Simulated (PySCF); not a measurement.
Isomers of C5H8NP.

All values: PBE0/pcSseg-1 (PySCF) at GFN2-xTB geometries, gas phase, one conformer each.

Question: Rank by the lowest Hirshfeld charge on any atom, highest value first.
A. `[CH3:1][CH2:2][c:3]1[nH:4][cH:5][cH:6][p:7]1` with C1–C2–C3–N4 77°
B. `[CH3:1][NH:2][p:3]1[cH:4][cH:5][cH:6][cH:7]1` with C1–N2–P3–C4 -174°
C. `[P:1]#[C:2][N:3]1[CH2:4][CH2:5][CH2:6][CH2:7]1` with C2–N3–C4–C5 115°, N3–C4–C5–C6 22°, C4–C5–C6–C7 -1°, C5–C6–C7–N3 -20°
D. `[CH2:1]=[CH:2][P:3]([CH3:4])[CH2:5][C:6]#[N:7]` with C1–C2–P3–C4 31°, C2–P3–C5–C6 -50°
E. `c1n(C)cc(p1)C`

Answer: C (-0.105 e), E (-0.123 e), A (-0.152 e), B (-0.198 e), D (-0.232 e).

Question: Rank by HOMO–LUMO gap, lowest first.
A. `[CH2:1]=[CH:2][P:3]([CH3:4])[CH2:5][C:6]#[N:7]` with C1–C2–P3–C4 31°, C2–P3–C5–C6 -50°
B. `Cc1cn(C)cp1`
C. `[CH3:1][NH:2][p:3]1[cH:4][cH:5][cH:6][cH:7]1` with C1–N2–P3–C4 -174°
D. `[CH3:1]/[CH:2]=[P:3]/[CH2:4][CH2:5][C:6]#[N:7]` with C2–P3–C4–C5 180°, P3–C4–C5–C6 180°

Answer: C (4.96 eV), D (5.57 eV), B (6.14 eV), A (6.51 eV).

Question: Rank by LUMO energy, lowest first.
A. `[P:1]#[C:2][N:3]1[CH2:4][CH2:5][CH2:6][CH2:7]1` with C2–N3–C4–C5 115°, N3–C4–C5–C6 22°, C4–C5–C6–C7 -1°, C5–C6–C7–N3 -20°
B. `[CH3:1][NH:2][p:3]1[cH:4][cH:5][cH:6][cH:7]1` with C1–N2–P3–C4 -174°
C. `[CH3:1][CH2:2][c:3]1[nH:4][cH:5][cH:6][p:7]1` with C1–C2–C3–N4 77°
D. `[CH3:1]/[CH:2]=[P:3]/[CH2:4][CH2:5][C:6]#[N:7]` with C2–P3–C4–C5 180°, P3–C4–C5–C6 180°
E. `[CH2:1]=[CH:2][P:3]([CH3:4])[CH2:5][C:6]#[N:7]` with C1–C2–P3–C4 31°, C2–P3–C5–C6 -50°

Answer: D (-1.78 eV), B (-1.44 eV), A (-0.74 eV), E (-0.50 eV), C (-0.03 eV).

All values together:

```csv
SMILES,μ (D),HOMO (eV),LUMO (eV),lowest IAO charge (e),highest IAO charge (e),lowest Hirshfeld charge (e),highest Hirshfeld charge (e)
CNp1cccc1,1.58,-6.40,-1.44,-0.586 (N),+0.681 (P),-0.198 (N),+0.197 (P)
P#CN1CCCC1,4.04,-5.74,-0.74,-0.277 (C),+0.163 (H),-0.105 (P),+0.053 (H)
CCc1[nH]ccp1,3.49,-6.11,-0.03,-0.423 (C),+0.282 (H),-0.152 (C),+0.153 (H)
C=CP(C)CC#N,2.60,-7.01,-0.50,-0.615 (C),+0.542 (P),-0.232 (N),+0.175 (P)
C/C=P/CCC#N,4.07,-7.35,-1.78,-0.425 (C),+0.316 (P),-0.234 (N),+0.089 (P)
Cc1cn(C)cp1,3.73,-6.15,-0.01,-0.418 (C),+0.219 (P),-0.123 (C),+0.061 (H)
```

Conformers: `[CH3:1][NH:2][p:3]1[cH:4][cH:5][cH:6][cH:7]1` with C1–N2–P3–C4 -174°; `[P:1]#[C:2][N:3]1[CH2:4][CH2:5][CH2:6][CH2:7]1` with C2–N3–C4–C5 115°, N3–C4–C5–C6 22°, C4–C5–C6–C7 -1°, C5–C6–C7–N3 -20°; `[CH3:1][CH2:2][c:3]1[nH:4][cH:5][cH:6][p:7]1` with C1–C2–C3–N4 77°; `[CH2:1]=[CH:2][P:3]([CH3:4])[CH2:5][C:6]#[N:7]` with C1–C2–P3–C4 31°, C2–P3–C5–C6 -50°; `[CH3:1]/[CH:2]=[P:3]/[CH2:4][CH2:5][C:6]#[N:7]` with C2–P3–C4–C5 180°, P3–C4–C5–C6 180°.

Timing: 6 timed runs behind this (PBE0/pcSseg-1 NMR shielding; inputs of 15 atoms) took 17 to 72 s of wall time each (median 29 s), on one thread of Arm Neoverse N1 or Arm Neoverse V2 (where recorded). Some hosts were shared with other jobs, which can slow a run.
